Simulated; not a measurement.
An input meant for WO₄H₂ (charge 0, singlet).

```yaml
crystal:
  periodic: [false, false, false]
  atoms:
    - {symbol: W, position_ang: [0.137561, -0.117835, 0.154492]}
    - {symbol: O, position_ang: [1.609419, 1.140952, 0.432450]}
    - {symbol: O, position_ang: [0.375614, -1.755168, 0.597494]}
    - {symbol: O, position_ang: [0.712329, 1.033239, 1.573531]}
    - {symbol: O, position_ang: [-1.551999, 0.258910, -0.598660]}
    - {symbol: H, position_ang: [1.000345, -0.225930, -1.308736]}
    - {symbol: H, position_ang: [-2.283278, -0.334178, -0.850562]}
basis:
  gaussian: {orbitals: def2-SVP}
magnetization: {spin_polarized: true, initial_magnetization: 6}
hamiltonian: {xc: {name: SPW92}}
```

```sh
$ dft run in.yaml --threads 4 --pin off --events-out ev --progress --plain --max-ram 3916MiB
```

Shortened log:

```
Functional definition: SPW92
995 factors; their error is unknown
mean field evaluation 1: about -9954.0226 eV, gradient 5.8e1 eV
mean field evaluation 2: about -9746.6862 eV, gradient 1.9e2 eV
mean field evaluation 4: about -9954.9307 eV, gradient 4.7e1 eV
mean field evaluation 8: about -9966.4170 eV, gradient 6.4e0 eV
mean field evaluation 16: about -9966.6367 eV, gradient 1.3e-1 eV
mean field evaluation 32: about -9963.4641 eV, gradient 2.1e1 eV
mean field evaluation 64: about -9966.5623 eV, gradient 1.8e0 eV
mean field evaluation 96: about -9966.2903 eV, gradient 1.9e0 eV
mean field -9966.59289084 eV, -366.2655331389 hartree, gradient 2.5e-5 eV, S^2 12.010646; 8 other end points of the search recorded, 0 dependent functions left out
reference -9966.59295055 eV, -366.2655353335 hartree; 27, 21 occupied and 71, 77 virtual orbitals, 995 factors
Total energy: -9966.59295055 eV, -366.2655353335 hartree
```

In this input the spin is set far too high (6 unpaired electrons typed, 0 in the singlet as meant). The run converged. The result belongs to that input, not to the species as meant.

In the def2 sets W takes a core potential; there is no spin–orbit coupling.

The run behind this (7 atoms in its input) needed 2.9 s (wall time) on 4 threads of Arm Neoverse V2. The host was shared, and the program was a development build.
